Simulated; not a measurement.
Reactions of `CCCC(C)CC`.

Program: an electronic-structure code. Geometries: PBE0-D4/def2-TZVP. ΔE: electronic, gas phase. CCSD(T)/CBS is the MP2 limit (def2-TZVPP, def2-QZVPP) plus CCSD(T) − MP2 in def2-TZVPP, frozen cores. This one scheme is used for every species. Functionals use def2-TZVPP. Triplets are unrestricted, without spin–orbit coupling. Elements past krypton have def2 core potentials. For Sn outer-core shells are correlated without core-valence functions, which leaves a few kJ/mol of doubt a bond. Each species was taken in one conformer, which may not be the lowest.

```csv
reaction,PBE0-D4 (kcal/mol),PBE-D4 (kcal/mol)
`CCCC(C)CC` + ethane → `CCCC(C)CCC` + CH₄,-1.5,-1.5
`CCCC(C)CC` + orthosilicic acid → `CCO[Si](O)(O)O` + `CCC(C)C`,9.2,8.6
`CCCC(C)CC` + H₂O → `CCCC(C)O` + ethane,7.1,6.4
`CCCC(C)CC` → `CCCCCC` + `[CH2]` (triplet),104.6,106.5
`CCCC(C)CC` + HCl → `CCC(C)Cl` + propane,0.6,-0.3
`CCCC(C)CC` + `NCF` → `CCNCF` + `CCCCC`,6.5,6.2
`CCCC(C)CC` + ethane → `CCCC(CC)CC` + CH₄,-0.8,-0.8
`CCCC(C)CC` + `[CH3][SnH]([OH])[F]` → `CC[O][SnH]([CH3])[F]` + `CCCCC`,10.8,10.2
`CCCC(C)CC` → `CCC(C)CC` + `[CH2]` (triplet),104.0,105.9
`CCCC(C)CC` + H–F → `CCC(C)F` + propane,3.9,2.8
```

Give the CCSD(T)/CBS values in the same order. (An estimate is asked.)

Computed: -2.0, 10.2, 8.9, 105.8, 1.5, 7.4, -1.3, 11.7, 104.9, 6.3 kcal/mol.

Largest T1 diagnostic: 0.013, for `[CH3][SnH]([OH])[F]`.

Wall-clock times of runs on species here (2 to 26 atoms): PBE-D4/def2-TZVPP single point (23 runs), 0.2 to 20 s each on 2 to 6 threads, plus one NVIDIA H100 GPU for 10 of the runs; PBE0-D4/def2-TZVP vibrational analysis (13 runs), 0.8 s to 4.1 min each on 2 to 4 threads. They ran on various AMD EPYC and Arm Neoverse processors (where recorded). Some hosts and some GPUs were shared with other jobs. The program was a development build.
